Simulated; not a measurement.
Kinetic energies: the exact non-interacting value of the Kohn-Sham orbitals and orbital-free approximations, as 100 (|E| - |E exact|)/|E exact|, negative where the magnitude is too small. Species: Lr+ [Rn] 5f14 7s2; Sb3+ [Kr] 4d10 5s2. Calculated with a radial shooting solver on a logarithmic mesh with Libxc functionals: non-relativistic Kohn-Sham, PBE, spin-polarised, spherical densities, point nucleus. Every spin shell is full or empty, so the densities are truly spherical. Functionals are evaluated on that one density, not self-consistently.

functional           Lr+     Sb3+
exact (hartree)  33556.7  6311.25
Thomas-Fermi       -4.24    -5.26
von Weizsacker    -67.50   -58.69
TF + vW           +28.26   +36.05
TF + vW/9          -0.63    -0.67
APBEK              +0.06    +0.13
revAPBEK           +0.18    +0.30
Perdew 92          -0.62    -0.66
Thakkar            -0.84    -0.57
Pearson            -0.76    -0.91
LKT               +14.48   +19.06
DePristo-Kress     -0.19    -0.09
Ernzerhof          -0.45    -0.39

Run times: of two timed runs behind this, the shorter needed 0.3 s of wall time and the longer 0.51 s, on one thread (processor not recorded).
